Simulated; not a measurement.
All-electron atom: Bh11+ in [Rn] 5f10.

All-electron calculation, Dirac Kohn-Sham, PBE, spin-unpolarised, spherical densities, point nucleus; open shells are shared between the two j in proportion to 2j + 1. Program: a radial shooting solver on a logarithmic mesh with Libxc functionals.

Energy parts (hartree):
part                        energy
total                  -41850.3775
kinetic                 57857.2905
electron-nucleus      -113514.3344
Hartree                 14441.1106
exchange-correlation     -634.4441

Orbitals (lengths in bohr, moments of r in powers of bohr):
orbital	occ.	eigenvalue (hartree)	<1/r>	<r^4>	<r>
1s1/2	2	-6260.695	169.7	8.184e-08	0.01063
2s1/2	2	-1250.083	44.62	0.00001017	0.04373
2p1/2	2	-1209.592	44.29	5.512e-06	0.03450
2p3/2	4	-900.1678	27.21	0.00001446	0.04706
3s1/2	2	-335.5680	15.74	0.0003646	0.1153
3p1/2	2	-317.5353	15.57	0.0003007	0.1074
3p3/2	4	-243.4626	11.02	0.0006035	0.1297
3d3/2	4	-217.4143	10.92	0.0003670	0.1109
3d5/2	6	-204.1072	10.19	0.0004402	0.1171
4s1/2	2	-98.31549	6.707	0.006932	0.2479
4p1/2	2	-89.92467	6.567	0.006817	0.2444
4p3/2	4	-69.19550	5.017	0.01247	0.2858
4d3/2	4	-56.71197	4.848	0.01204	0.2779
4d5/2	6	-53.22194	4.587	0.01399	0.2892
4f5/2	6	-36.80609	4.366	0.01195	0.2692
4f7/2	8	-35.79873	4.269	0.01282	0.2746
5s1/2	2	-29.44407	3.082	0.1037	0.4943
5p1/2	2	-25.85171	2.961	0.1160	0.5054
5p3/2	4	-20.07890	2.368	0.2097	0.5869
5d3/2	4	-14.97674	2.169	0.2839	0.6245
5d5/2	6	-14.12451	2.065	0.3305	0.6490
5f5/2	4.28571	-8.15003	1.710	0.6948	0.7562
5f7/2	5.71429	-7.97397	1.674	0.7477	0.7706
6s1/2	2	-9.96919	1.413	1.616	0.9897
6p1/2	2	-8.66930	1.316	2.070	1.049
6p3/2	4	-7.29522	1.091	3.636	1.212

The highest occupied level is 6p3/2 at -198.51 eV. Summed over all electrons, <r^2> = 28.26 bohr^2, which gives a Langevin (diamagnetic) susceptibility term of -22.4 x 10^-6 cm^3/mol. For comparison, the ionisation energy in NIST's Atomic Spectra Database is 228 eV (theoretical). In exact Kohn-Sham theory the highest level is minus the ionisation energy, but local and semilocal functionals leave it too shallow, through self-interaction and a potential that decays too fast; potentials with the right tail come closer. The density falls to 0.001 e/bohr^3 at r = 2.44 bohr.

Beside tabulated values, note that spin-unpolarised runs miss the spin-polarisation part of the exchange energy of open shells.

The run behind this took 0.22 s of wall time on one thread (processor not recorded).
